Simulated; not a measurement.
A made-up structure of C2HAlF, doublet:

```
5
angstrom
C 0.8301 -1.6577 1.5795
C 0.3948 -0.8426 0.7867
Al -0.1970 0.4835 -0.4333
F 0.8052 -2.2313 2.8014
H 0.6223 1.7736 -0.7717
```

It is relaxed with PBE-D4/def2-SVP and then PBE0-D4/def2-TZVP. Atoms count as bonded within 1.22 times the sum of their covalent radii (H–H: 0.88 Å). The end point is not checked to be a true minimum.

**Question.** Does its bonding change? (Judge from chemistry; the calculation decides.)

**Answer.** The calculation gives: No: no bond forms or breaks.

Where it ends: The first stage lowers the energy by 0.48 eV in 10 steps. It ends as C₂HAlF ([F][C][C][AlH]):
```csv
atom,x (Å),y (Å),z (Å)
C1,0.6555,-1.5379,1.7416
C2,0.3789,-0.7240,0.8876
Al3,-0.2161,0.4444,-0.4881
F4,0.9566,-2.3817,2.6379
H5,0.6805,1.7248,-0.8165
```

Labels in which every atom is bracketed show which atoms are joined, not bond orders.

For scale, one of the runs: PBE0-D4/def2-TZVP relaxation, 136 basis functions, launched by `dft run in.yaml --threads 2 --pin off --events-out ev --progress --plain --max-ram 4352MiB`. Hardware: 2 CPU threads of an Arm Neoverse V1, shared host. Wall time about 26 s.
